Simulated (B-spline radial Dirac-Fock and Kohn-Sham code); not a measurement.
# How the binding energies of Lr²⁹⁺ add up

System: lawrencium as Lr²⁹⁺ in the configuration [Xe] 4f14 5d6; nuclear rms radius 5.9465 fm (A = 266).

Input of the calculation (task.json; shells as n, l, electrons):

```json
{"items": [{
  "Z": 103,
  "q": 29,
  "cfg": [[1, 0, 2], [2, 0, 2], [2, 1, 6], [3, 0, 2], [3, 1, 6], [3, 2, 10], [4, 0, 2], [4, 1, 6], [4, 2, 10], [4, 3, 14], [5, 0, 2], [5, 1, 6], [5, 2, 6]],
  "A": 266,
  "rrms": 5.9465,
  "do": ["binding"]
}]}
```

Command: `python xray_run.py task.json out`

Level of theory: Dirac-Fock energy differences between relaxed states, corrected for Breit and QED terms; a radial B-spline solver. Correlation energy is missing from these numbers. Energies are counted from the vacuum level.

All terms are in eV, carry their sign (relaxation lowers the binding energy) and add up to the binding energy; ⟨r⟩ is the mean radius of the orbital in the initial state.

| subshell | −ε (Koopmans) | relaxation | Breit | QED | binding energy | ⟨r⟩ (bohr) |
| --- | --- | --- | --- | --- | --- | --- |
| 1s | 155016.9 | -102.52 | -719.10 | -385.77 | 153809.5 | 0.011 |
| 2s | 31165.1 | -55.46 | -95.53 | -69.03 | 30945.1 | 0.047 |
| 2p1/2 | 30186.3 | -62.31 | -158.41 | -9.83 | 29955.7 | 0.037 |
| 2p3/2 | 23350.3 | -53.42 | -75.99 | -9.91 | 23211.0 | 0.049 |
| 3s | 8844.9 | -26.69 | -20.17 | -16.09 | 8782.0 | 0.123 |
| 3p1/2 | 8394.4 | -28.58 | -33.51 | -2.79 | 8329.5 | 0.115 |
| 3p3/2 | 6757.5 | -23.97 | -15.18 | -2.82 | 6715.6 | 0.136 |
| 3d3/2 | 6066.9 | -27.98 | -14.27 | 0.99 | 6025.6 | 0.117 |
| 3d5/2 | 5762.1 | -26.54 | -9.60 | 0.29 | 5726.2 | 0.122 |
| 4s | 3026.6 | -8.33 | -5.28 | -4.49 | 3008.5 | 0.264 |
| 4p1/2 | 2814.5 | -8.63 | -8.72 | -0.68 | 2796.4 | 0.261 |
| 4p3/2 | 2354.5 | -6.63 | -3.52 | -0.73 | 2343.7 | 0.299 |
| 4d3/2 | 2023.0 | -7.21 | -2.95 | 0.30 | 2013.1 | 0.292 |
| 4d5/2 | 1941.9 | -6.65 | -1.75 | 0.12 | 1933.6 | 0.302 |
| 4f5/2 | 1507.5 | -7.78 | -0.66 | 0.32 | 1499.4 | 0.282 |
| 4f7/2 | 1484.7 | -7.47 | -0.11 | 0.23 | 1477.3 | 0.287 |
| 5s | 1290.3 | -1.35 | -1.62 | -1.35 | 1286.0 | 0.518 |
| 5p1/2 | 1193.3 | -1.35 | -2.54 | -0.19 | 1189.2 | 0.527 |
| 5p3/2 | 1055.3 | -0.97 | -1.01 | -0.21 | 1053.1 | 0.589 |
| 5d | 897.8 | -0.85 | -0.57 | 0.06 | 896.5 | 0.629 |

For the deepest level, K (1s), the Breit terms make up -0.468 % of the binding energy, QED -0.251 % and orbital relaxation -0.067 %.

Spin-orbit splittings: 2p 6744.7 eV, 3p 1614.0 eV, 3d 299.4 eV, 4p 452.8 eV, 4d 79.49 eV, 4f 22.06 eV, 5p 136.1 eV.

Going to the tabulated ground configuration of the next ion removes an electron from O4,5 (5d), computed at 896.5 eV. NIST lists 888 ± 4 eV as the ionisation energy of this species (theoretical), -8.48 eV from the computed value. Where a p, d or f shell is open in either ion the computed value averages over both j values and all terms, while the table refers to the lowest levels; that difference holds spin-orbit splitting (largest in heavy or highly charged ions), term energies where several electrons share open shells, and correlation, and it can reach 10 % or more.
